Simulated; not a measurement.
Reaction (redistribution): `C[S][AlH][OH]` + `OBCBr` → `[OH][AlH][CH2]Br` + `CSBO`

Calculated with an electronic-structure code (gas phase, PBE0-D4/def2-TZVP geometries, no zero-point term in ΔE). CCSD(T)/CBS is the MP2 limit (def2-TZVPP, def2-QZVPP) plus CCSD(T) − MP2 in def2-TZVPP, frozen cores. Functionals use def2-TZVPP. B3LYP here is the variant with VWN-RPA as its local correlation; programs differ in this. For Br outer-core shells are correlated without core-valence functions, which leaves a few kJ/mol of doubt a bond. Scalar relativity is left out up to krypton. One conformer a species, not always the lowest. Close contacts that the SMILES don't draw, and that count in the energies: Br···Al 2.72 Å in `[OH][AlH][CH2]Br`.

`C[S][AlH][OH]`:

```xyz
9

C     0.109    0.940    1.502
S     0.654   -0.651    0.798
Al   -0.208   -0.510   -1.191
O    -0.007   -1.757   -2.314
H    -0.466    1.526    0.784
H    -0.510    0.744    2.376
H     0.987    1.510    1.802
H    -1.036    0.764   -1.604
H     0.477   -2.565   -2.155
```

`OBCBr`:

```xyz
8

O     0.443    0.602    1.452
B     0.582    0.078    0.215
C    -0.675    0.071   -0.723
Br   -1.205   -1.815   -0.649
H     1.234    0.525    1.990
H     1.628   -0.387   -0.146
H    -0.480    0.280   -1.773
H    -1.526    0.645   -0.366
```

`[OH][AlH][CH2]Br`:

```xyz
8

O    -1.959    0.500   -0.474
Al   -0.467    0.711    0.301
C     1.099   -0.336   -0.230
Br    0.627   -1.592    1.255
H    -2.149   -0.168   -1.130
H    -0.358    1.820    1.409
H     1.103   -0.945   -1.131
H     2.104    0.011    0.001
```

`CSBO`:

```xyz
9

C     1.571   -0.306   -0.360
S     0.330    0.995   -0.561
B    -1.109    0.274    0.228
O    -2.251    1.005    0.257
H     1.141   -1.158    0.164
H     1.921   -0.623   -1.342
H     2.412    0.084    0.211
H    -1.042   -0.825    0.709
H    -2.974    0.553    0.694
```

(1) Is it downhill or uphill in electronic energy at CCSD(T)/CBS, and by how much? (An estimate is asked.)

(2) What do these levels give: PBE-D4, ωB97X-V, ωB97M-V, r2SCAN, PBE0, B3LYP, HF/def2-TZVPP, SCS-MP2/def2-TZVPP, CCSD/def2-TZVPP, CCSD(T)/def2-TZVPP, MP2/CBS(def2), CCSD/CBS(def2)? (Estimate.)

Largest T1 diagnostic among the species: 0.013.

Answers

(1) The program gave: Uphill: ΔE = +39.9 kJ/mol.

(2) The calculation gave: PBE-D4 32.6, ωB97X-V 38.4, ωB97M-V 36.6, r2SCAN 33.5, PBE0 36.6, B3LYP 39.5, HF/def2-TZVPP 50.7, SCS-MP2/def2-TZVPP 40.6, CCSD/def2-TZVPP 41.3, CCSD(T)/def2-TZVPP 38.5, MP2/CBS(def2) 40.0, CCSD/CBS(def2) 42.6 kJ/mol.

From PBE to PBE0 (25 % exact exchange), in def2-TZVPP and without D4, ΔE moves by +3.7 kJ/mol. In def2-TZVPP, CCSD(T) changes the Hartree–Fock value by −12.2 kJ/mol (the triples alone add −2.7 kJ/mol) and MP2 changes it by −12.1 kJ/mol.

Wall-clock times of runs on species here (8 to 9 atoms): PBE-D4/def2-TZVPP single point (4 runs), 1.7 to 4 s each on 2 to 4 threads; wB97X-V/def2-TZVPP single point (4 runs), 6 to 11 s each on 2 to 4 threads; B97M-V/def2-TZVPP single point (3 runs), 8.5 to 15 s each on 2 threads; MP2/def2-QZVPP single point (4 runs), 14 to 31 s each on 2 to 4 threads; PBE0-D4/def2-TZVP relaxation (4 runs), 19 to 72 s each on 2 to 4 threads; PBE0-D4/def2-TZVP vibrational analysis (3 runs), 1.7 to 2.5 min each on 2 threads. They ran on various AMD EPYC and Arm Neoverse processors. The hosts were shared with other jobs. The program was a development build.
